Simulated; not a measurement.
Cost and result for the atomization energy of `[GeH3][Al]1[CH2][SiH2]1` (11 atoms, 11 bonds).

```xyz
11

Ge   -0.8833    2.2860   -0.9950
Al    0.0126    0.2504    0.0809
C     0.0650   -1.6997   -0.0950
Si    1.1270   -1.2818    1.4458
H     0.2761    3.1761   -1.4814
H    -1.7794    1.9754   -2.2077
H    -1.7094    3.1146    0.0055
H    -0.9030   -2.1326    0.1866
H     0.4969   -2.2903   -0.9021
H     0.7157   -1.8914    2.7398
H     2.5818   -1.5067    1.2227
```

Charge 0, multiplicity 1. Correlated methods include outer-core shells of Ge, which these sets cover unevenly. Scalar relativity is left out up to krypton. Geometry: relaxed with PBE0-D4/def2-TZVP. Program: an electronic-structure code. All runs use 4 threads of an Arm Neoverse V1 on a shared host. Times are those of one run each, without the atoms' runs, and a repeat can differ threefold. Electronic energies, without spin–orbit coupling; frozen cores. CCSD(T)/CBS adds CCSD(T) − MP2 in def2-TZVPP to the MP2 limit, and its time is that of the two runs behind it. T1 = 0.013. With those shells the extrapolation isn't a true limit. B3LYP takes the VWN-RPA correlation (the form of Gaussian; ORCA's B3LYP/G).

CCSD(T)/CBS is a level of theory with its own doubt, some kJ/mol a heavy atom from the limit and from the frozen cores, so smaller differences don't rank the functionals.

```csv
level,functions,wall time
PBE-D4/def2-TZVPP (with forces),261,3 s
PBE0-D4/def2-TZVPP,261,4.5 s
r2SCAN-D4/def2-TZVPP (with forces),261,6 s
B3LYP-D4/def2-TZVPP (with forces),261,7.5 s
B2PLYP/def2-TZVPP,261,7.5 s
ωB97X-V/def2-TZVPP,261,12 s
ωB97M-V/def2-TZVPP (with forces),261,17 s
MP2/def2-QZVPP,496,37 s
CCSD(T)/def2-TZVPP,261,3 min
CCSD(T)/CBS(def2),–,3.6 min
```

(1) What atomization energy does each give, and how far from CCSD(T)/CBS? (Best estimate.)

Results:

(1) The program gave:
| level | atomization (kcal/mol) | difference from CCSD(T)/CBS | per bond |
| --- | --- | --- | --- |
| PBE-D4/def2-TZVPP (with forces) | 765.3 | -1.8 | -0.2 |
| PBE0-D4/def2-TZVPP | 761.4 | -5.7 | -0.5 |
| r2SCAN-D4/def2-TZVPP (with forces) | 770.5 | 3.4 | 0.3 |
| B3LYP-D4/def2-TZVPP (with forces) | 760.3 | -6.8 | -0.6 |
| B2PLYP/def2-TZVPP | 751.8 | -15.3 | -1.4 |
| ωB97X-V/def2-TZVPP | 771.0 | 3.9 | 0.4 |
| ωB97M-V/def2-TZVPP (with forces) | 762.6 | -4.5 | -0.4 |
| MP2/def2-QZVPP | 756.0 | -11.1 | -1.0 |
| CCSD(T)/def2-TZVPP | 749.7 | -17.4 | -1.6 |
| CCSD(T)/CBS(def2) | 767.1 | 0.0 | 0.0 |

In def2-TZVPP, CCSD(T) changes the Hartree–Fock value by +186.9 kcal/mol (the triples alone add +10.0 kcal/mol) and MP2 changes it by +183.1 kcal/mol; breaking electron pairs costs correlation energy, which Hartree–Fock lacks. From PBE to PBE0 (25 % exact exchange), in def2-TZVPP and without D4, the atomization energy moves by −3.2 kcal/mol: exact exchange takes away binding that semilocal exchange gives to molecules. The D4 term adds +8.6 kcal/mol with B3LYP and +4.5 kcal/mol with PBE0; it sums over pairs of atoms, weighted by their polarisabilities, and B3LYP, whose exchange is more repulsive, gets the larger term.

For some Ge, Se and Sn compounds the MP2-based and the directly extrapolated limit differ by 10 to 25 kJ/mol.
